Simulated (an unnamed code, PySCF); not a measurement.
C$_{3}$H$_{10}$BNS, singlet, at a GFN2-xTB geometry. Base run: CASSCF(6,5)/STO-3G (PySCF).

PySCF was given this input:
```python
from pyscf import gto, scf, mcscf
import numpy

mol = gto.M(
    atom='''
B    -0.43761317   -0.19747437    0.88051463
H    -0.83196375   -0.41671526    1.96177922
N     0.21313484    1.00470453    0.63892659
C     0.58141616    1.88957128    1.72511382
C     0.59299309    1.56722647   -0.63896707
H     1.66325896    2.05585628    1.72591320
H     0.08573609    2.85917667    1.61416357
H     0.29356839    1.45391511    2.67706996
H     0.30319915    2.62172569   -0.67207866
H     1.67631680    1.51068447   -0.79390254
H     0.08597102    1.05387195   -1.44844938
S    -0.81141605   -1.54731600   -0.26074825
C     0.30294612   -1.45958507   -1.71581868
H    -0.14261775   -0.86142363   -2.50530457
H     0.41241284   -2.48254183   -2.06248754
H     1.26876500   -1.06632914   -1.42175913
''',
    basis='sto-3g',
    verbose=4,
)

mf = scf.RHF(mol)
mf.kernel()
mc = mcscf.CASSCF(mf, 5, 6)
mc.fix_spin_(ss=0.0)
mc.kernel()
occ = numpy.linalg.eigvalsh(mc.fcisolver.make_rdm1(mc.ci, mc.ncas, mc.nelecas))[::-1]
ss = mc.fcisolver.spin_square(mc.ci, mc.ncas, mc.nelecas)[0]
print('natural occupations', occ.round(4), ' <S^2>', round(ss, 4))
```

Programs used: unnamed code, PySCF; a row that names a program was run with it.

The base run was repeated with changes; each row names its change, and settings that it needs were set with it.

| change | ΔE vs base (mEh) | natural occupations | <S^2> of the state |
|---|---|---|---|
| base | 0.000 | 2.00 1.98 1.97 0.03 0.02 | 0.00 |
| start = MP2 natural orbitals | 0.000 | 2.00 1.98 1.97 0.03 0.02 | 0.00 |
| state_average = 2 states | 8.651 | - | - |
| active space = 4 electrons, 4 orbitals | 1.667 | 1.98 1.97 0.03 0.02 | 0.00 |
| correction = SC-NEVPT2 | -254.2 | 2.00 1.98 1.97 0.03 0.02 | 0.00 |
| code = unnamed | -7.851 | - | - |
| fix_spin_ = off | 0.000 | 2.00 1.98 1.97 0.03 0.02 | 0.00 |
| solver = newton | 0.000 | 2.00 1.98 1.97 0.03 0.02 | 0.00 |
| orbitals = fixed (CASCI); correction = SC-NEVPT2 | -249.1 | 2.00 2.00 1.99 0.01 0.00 | 0.00 |
| active space = 10 electrons, 8 orbitals | -22.735 | 2.00 1.99 1.98 1.98 1.97 0.04 0.03 0.02 | 0.00 |
| conv_tol = 1e-5 | 0.000 | 2.00 1.98 1.97 0.03 0.02 | 0.00 |

Active orbitals are taken around the Fermi level unless the row says otherwise; CASSCF can end in different local minima, and two programs can end on different orbitals. State-averaged rows give the lowest state.
